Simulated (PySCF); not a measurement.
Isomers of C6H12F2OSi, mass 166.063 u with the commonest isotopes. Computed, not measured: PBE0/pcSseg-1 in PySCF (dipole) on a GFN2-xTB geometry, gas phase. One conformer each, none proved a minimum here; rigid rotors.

Task: Order these by rotational constant C, smallest first.
A. `[CH3:1][C@@H:2]1[CH2:3][SiH2:4][C@@H:5]([O:6][CH:7]([F:8])[F:9])[CH2:10]1` with Si4–C5–O6–C7 -176°, C5–O6–C7–F8 -95°, C1–C2–C3–Si4 -161°, C2–C3–Si4–C5 13°, C3–Si4–C5–O6 -104°, Si4–C5–C10–C2 -39°
B. `[F:1][CH2:2][C@@H:3]1[CH2:4][C@@H:5]([F:6])[O:7][CH2:8][CH2:9][SiH2:10]1` with F1–C2–C3–C4 -61°, C2–C3–C4–C5 -172°, C3–C4–C5–F6 -57°, C4–C5–O7–C8 -126°, C5–O7–C8–C9 79°
C. `[CH3:1][CH:2]([CH3:3])[C@@H:4]([SiH3:5])[C:6](=[O:7])[CH:8]([F:9])[F:10]` with C1–C2–C4–Si5 -56°, C2–C4–C6–O7 -44°, C4–C6–C8–F9 -61°
D. `[CH3:1][O:2][SiH2:3][C@@:4]1([F:5])[CH2:6][CH2:7][C@H:8]([F:9])[CH2:10]1` with C1–O2–Si3–C4 176°, O2–Si3–C4–F5 -69°, Si3–C4–C6–C7 155°, C4–C6–C7–C8 -40°, C6–C7–C8–F9 156°, C7–C8–C10–C4 -17°
E. `[OH:1][C@@H:2]1[CH2:3][C@H:4]([CH2:5][F:6])[SiH2:7][C@@H:8]1[CH2:9][F:10]` with H–O1–C2–C3 -58°, C3–C4–C5–F6 62°, Si7–C8–C9–F10 59°, O1–C2–C3–C4 -65°, C2–C3–C4–C5 97°, C3–C4–Si7–C8 -3°, C4–Si7–C8–C9 151°

Result: D (533.0 MHz), A (566.8 MHz), E (584.9 MHz), B (662.5 MHz), C (696.3 MHz).

Task: Order these by dipole moment, smallest first.
A. `[CH3:1][CH:2]([CH3:3])[C@@H:4]([SiH3:5])[C:6](=[O:7])[CH:8]([F:9])[F:10]` with C1–C2–C4–Si5 -56°, C2–C4–C6–O7 -44°, C4–C6–C8–F9 -61°
B. `[F:1][CH2:2][C@@H:3]1[CH2:4][C@@H:5]([F:6])[O:7][CH2:8][CH2:9][SiH2:10]1` with F1–C2–C3–C4 -61°, C2–C3–C4–C5 -172°, C3–C4–C5–F6 -57°, C4–C5–O7–C8 -126°, C5–O7–C8–C9 79°
C. `[CH3:1][O:2][SiH2:3][C@@:4]1([F:5])[CH2:6][CH2:7][C@H:8]([F:9])[CH2:10]1` with C1–O2–Si3–C4 176°, O2–Si3–C4–F5 -69°, Si3–C4–C6–C7 155°, C4–C6–C7–C8 -40°, C6–C7–C8–F9 156°, C7–C8–C10–C4 -17°
D. `[CH3:1][C@@H:2]1[CH2:3][SiH2:4][C@@H:5]([O:6][CH:7]([F:8])[F:9])[CH2:10]1` with Si4–C5–O6–C7 -176°, C5–O6–C7–F8 -95°, C1–C2–C3–Si4 -161°, C2–C3–Si4–C5 13°, C3–Si4–C5–O6 -104°, Si4–C5–C10–C2 -39°

Result: A (1.37 D), B (1.95 D), D (3.18 D), C (3.50 D).

Task: Order these by out-of-plane moment Σ m c² = (Ia + Ib − Ic)/2, smallest first.
A. `[F:1][CH2:2][C@@H:3]1[CH2:4][C@@H:5]([F:6])[O:7][CH2:8][CH2:9][SiH2:10]1` with F1–C2–C3–C4 -61°, C2–C3–C4–C5 -172°, C3–C4–C5–F6 -57°, C4–C5–O7–C8 -126°, C5–O7–C8–C9 79°
B. `[CH3:1][O:2][SiH2:3][C@@:4]1([F:5])[CH2:6][CH2:7][C@H:8]([F:9])[CH2:10]1` with C1–O2–Si3–C4 176°, O2–Si3–C4–F5 -69°, Si3–C4–C6–C7 155°, C4–C6–C7–C8 -40°, C6–C7–C8–F9 156°, C7–C8–C10–C4 -17°
C. `[OH:1][C@@H:2]1[CH2:3][C@H:4]([CH2:5][F:6])[SiH2:7][C@@H:8]1[CH2:9][F:10]` with H–O1–C2–C3 -58°, C3–C4–C5–F6 62°, Si7–C8–C9–F10 59°, O1–C2–C3–C4 -65°, C2–C3–C4–C5 97°, C3–C4–Si7–C8 -3°, C4–Si7–C8–C9 151°
D. `[CH3:1][C@@H:2]1[CH2:3][SiH2:4][C@@H:5]([O:6][CH:7]([F:8])[F:9])[CH2:10]1` with Si4–C5–O6–C7 -176°, C5–O6–C7–F8 -95°, C1–C2–C3–Si4 -161°, C2–C3–Si4–C5 13°, C3–Si4–C5–O6 -104°, Si4–C5–C10–C2 -39°
E. `[CH3:1][CH:2]([CH3:3])[C@@H:4]([SiH3:5])[C:6](=[O:7])[CH:8]([F:9])[F:10]` with C1–C2–C4–Si5 -56°, C2–C4–C6–O7 -44°, C4–C6–C8–F9 -61°

Result: D (44.62 u·Å²), A (60.41 u·Å²), C (63.69 u·Å²), B (75.68 u·Å²), E (101.57 u·Å²).

```tsv
SMILES	point group	Ia (u·Å²)	Ib (u·Å²)	Ic (u·Å²)	κ	μa (D)	μb (D)	μc (D)
C[C@@H]1C[SiH2][C@@H](OC(F)F)C1	C1	298.88	681.95	891.58	-0.69	2.47	0.27	1.99
FC[C@@H]1C[C@@H](F)OCC[SiH2]1	C1	279.51	604.14	762.83	-0.70	1.83	0.44	0.50
CO[SiH2][C@@]1(F)CC[C@H](F)C1	C1	180.87	918.74	948.26	-0.98	2.63	0.10	2.30
CC(C)[C@@H]([SiH3])C(=O)C(F)F	C1	369.56	559.42	725.83	-0.38	0.81	0.30	1.06
O[C@@H]1C[C@H](CF)[SiH2][C@@H]1CF	C1	220.80	770.62	864.03	-0.92	0.51	1.65	0.67
```

Run times: 5 timed runs behind this (PBE0/pcSseg-1 NMR shielding; inputs of 22 atoms) took 63 s to 4.1 min of wall time each (median 2.6 min), on one thread of Arm Neoverse V1 or Intel Xeon at 2.5 GHz. The hosts were shared with other jobs.
